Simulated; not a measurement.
Reactions of CH5FSSi, SMILES `FC([SiH3])S`.

Gas-phase electronic energies from the program, PBE0-D4/def2-TZVP geometries. CCSD(T)/CBS adds triple-zeta CCSD(T) − MP2 to the extrapolated MP2 energy (def2 sets, frozen cores). This one scheme is used for every species. For As, Br, Ge outer-core shells are correlated without core-valence functions, which leaves a few kJ/mol of doubt a bond. Scalar relativity is left out up to krypton. One conformer a species, not always the lowest.

Q: Order these by ΔE at CCSD(T)/CBS, lowest first. (Best estimate.)
A. `FC([SiH3])S` + `C[AsH]C` → `C[As](C)[SiH3]` + `FCS`
B. `FC([SiH3])S` + `N#CO` → `N#COC(F)[SiH3]` + H₂S
C. `FC([SiH3])S` + NH₃ → `NC([SiH3])S` + H–F
D. `FC([SiH3])S` + `FCBr` → `FC([SiH3])Br` + `FCS`
E. `FC([SiH3])S` + `C[NH][GeH3]` → `C[N]([SiH3])[GeH3]` + `FCS`

A: E (-17.1 kcal/mol), A (-10.4 kcal/mol), C (-4.7 kcal/mol), D (+0.3 kcal/mol), B (+5.8 kcal/mol).

Largest T1 diagnostic: 0.014, for `N#CO`.

Wall times of runs on species here: PBE0-D4/def2-TZVP vibrational analysis (11 runs), 1.2 s to 9.5 min each. They ran on 2 to 4 threads of various AMD EPYC and Arm Neoverse processors (where recorded). Some shared hosts; development build.
